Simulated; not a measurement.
Q: The rutherfordium ion Rf2+, 102 electrons, occupied as [Rn] 5f14 7s2 (the NIST ground configuration). All-electron calculation, non-relativistic Kohn-Sham, LDA (Slater exchange, Perdew-Wang correlation), spin-polarised, spherical densities, point nucleus; relativity is left out, which matters for an element this heavy. Program: a radial shooting solver on a logarithmic mesh with Libxc functionals. Some entries of the table are withheld. Estimate them.

orbital  occ.  eigenvalue (hartree)  <r> (bohr)
1s          2             -4760.386         (1)
2s          2             -846.9783     0.06054
2p          6             -823.0571     0.05097
3s          2             -222.5622      0.1493
3p          6             -210.4914      0.1411
3d         10             -187.8587         (2)
4s          2             -60.18746      0.3120
4p          6             -54.36557      0.3094
4d         10             -43.42204      0.3016
4f         14             -28.05163      0.2814
5s          2             -13.94119      0.6231
5p          6             -11.50649      0.6425
5d         10              -7.14044      0.6931
6s          2              -2.52124         (3)
5f         14              -1.83310      0.8791
6p          6              -1.81904       1.540
7s          2              -0.64398       3.292

A: 
(1) 1s <r> (bohr): 0.01453
(2) 3d <r> (bohr): 0.1217
(3) 6s <r> (bohr): 1.389

Timing: the run behind this took 0.51 s of wall time on one thread of Arm Neoverse N1. The host was shared, so the time is rough.
